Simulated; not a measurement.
Yb I, configuration [Xe] 4f14 6s(up 1, down 1).

Calculated with a radial shooting solver on a logarithmic mesh with Libxc functionals: scalar-relativistic Kohn-Sham, SCAN, spin-polarised, spherical densities, finite nucleus; meta-GGA in the generalised Kohn-Sham scheme; Fermi nuclear charge, rms radius 5.3108 fm.

Energy parts (Ry):
part                       energy
total                 -28120.4924
kinetic                30638.9836
electron-nucleus      -69216.6447
Hartree                11045.1344
exchange-correlation    -587.9657

Orbitals (lengths in bohr, moments of r in powers of bohr; r(max) is where P^2 peaks):
orbital,occ.,eigenvalue (Ry),r(max),<1/r>
1s,2,-4506.250,0.01237,80.62
2s,2,-765.2737,0.07051,18.82
2p,6,-674.1896,0.05756,17.26
3s,2,-173.2767,0.1991,6.960
3p,6,-145.6335,0.1964,6.471
3d,10,-111.9582,0.1605,6.120
4s,2,-34.43959,0.4554,2.931
4p,6,-25.32441,0.4764,2.677
4d,10,-13.29490,0.4912,2.365
4f,14,-0.22506,0.4837,1.731
5s,2,-4.08713,1.064,1.098
5p,6,-2.03489,1.232,0.8981
6s,2,-0.29998,3.264,0.3215

The highest occupied level is 4f at -3.062 eV. Summed over all electrons, <r^2> = 71.81 bohr^2, which gives a Langevin (diamagnetic) susceptibility term of -56.9 x 10^-6 cm^3/mol. The density falls to 0.001 e/bohr^3 at r = 5.05 bohr.

Timing: the run behind this took 1.9 s of wall time on one thread (processor not recorded).
